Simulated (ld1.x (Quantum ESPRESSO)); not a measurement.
**Wu–Cohen PAW dataset for Cu (Z = 29), scalar-relativistic all-electron reference.**

ld1.x (Quantum ESPRESSO) 7.5 input, shortened:

```
&input
   title='Cu', zed=29., rel=1, dft='WC', iswitch=3,
   config='[Ar] 3d9 4s0 4p0'
 /
 &inputp
   pseudotype=3, lpaw=.true., tm=.true., lloc=-1, rcloc=1.35,
   nlcc=.true., new_core_ps=.true., rcore=1.65,
   which_augfun='PSQ', rmatch_augfun_nc=.true.
 /
6
4S  1  0   0.00   0.00  1.60  2.00  0.0
4S  1  0   0.00  -0.30  1.60  2.00  0.0
4P  2  1   0.00   0.00  2.15  2.54  0.0
4P  2  1   0.00  -0.70  2.15  2.54  0.0
3D  3  2   9.00   0.00  1.50  1.65  0.0
3D  3  2   0.00  -0.55  1.50  1.65  0.0
 &test
   configts(1)='3d9 4s0 4p0'
 /
```

All-electron outer shells of the reference configuration (Wu–Cohen, scalar-relativistic, ld1.x):

```json
{"shell": "3p", "level (eV)": "-97.52", "outermost node (bohr)": "0.26", "outermost maximum (bohr)": "0.62"}
{"shell": "3d", "level (eV)": "-29.64", "outermost node (bohr)": "–", "outermost maximum (bohr)": "0.60"}
{"shell": "4s", "level (eV)": "-22.16", "outermost node (bohr)": "0.88", "outermost maximum (bohr)": "1.93"}
{"shell": "4p", "level (eV)": "-15.15", "outermost node (bohr)": "0.94", "outermost maximum (bohr)": "2.36"}
```

What the tests gave:

| Property | Result |
| --- | --- |
| Cutoffs needed | 40 Ry and 70 Ry (the cutoffs (Ry, on a coarse ladder) from which the occupation-weighted sum of valence levels, in a spherical-Bessel basis at the reference potential, stays within 10 and 1 mRy of its value at 400 Ry) |
| Ghost test | no extra level below or beside the all-electron valence levels (s, p, d, f tested) (spherical-Bessel basis up to 400 Ry, 20 bohr box) |
| Configuration tests | 5 of 7 tests not solved or not reliable; not counted: 3d10 4s1 4p0 (solver errors, printed error -1333 eV); 3d10 4s0 4p1 (solver errors, printed error -1310 eV); 3d10 4s0.5 4p0 (solver errors, printed error -1289 eV); 2 more |
| Lowest eigenvalue of the overlap operator | 0.18 (d channel) |
| Density cutoff estimated by the generator | 196 Ry |

Generation and tests took about 2.5 s on one core of a shared server CPU.
